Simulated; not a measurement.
Ca I, 20 electrons, occupied as [Ar] 4s2 (the NIST ground configuration).

Method: scalar-relativistic Kohn-Sham, BLYP, spin-polarised, spherical densities, finite nucleus; Fermi nuclear charge, rms radius 3.4776 fm; computed with a radial shooting solver on a logarithmic mesh with Libxc functionals.

Energy parts (eV):
| part | energy |
|---|---|
| total | -18519.062 |
| kinetic | 18646.086 |
| electron-nucleus | -43977.423 |
| Hartree | 7797.967 |
| exchange-correlation | -985.691 |

Orbitals (lengths in bohr, moments of r in powers of bohr; <r^-3> diverges for s and p1/2):
orbital,occ.,eigenvalue (eV),<r^-3>,<r^4>
1s,2,-3951.112,-,0.0001625
2s,2,-414.2205,-,0.04398
2p,6,-334.7950,187.2,0.03690
3s,2,-46.7736,-,3.913
3p,6,-27.7547,19.72,6.572
3d,0,-1.8170,0.8434,201.4
4s,2,-3.6145,-,565.3
4p,0,-1.2332,0.8891,2440

The highest occupied level is 4s at -3.614 eV. For comparison, the ionisation energy in NIST's Atomic Spectra Database is 6.113 eV (measured). In exact Kohn-Sham theory the highest level is minus the ionisation energy, but local and semilocal functionals leave it too shallow, through self-interaction and a potential that decays too fast; potentials with the right tail come closer.

Run on one thread of a shared host, so times are rough (Arm Neoverse V2): 0.17 s of CPU time, 0.17 s wall, 20 iterations on 2381 mesh points.
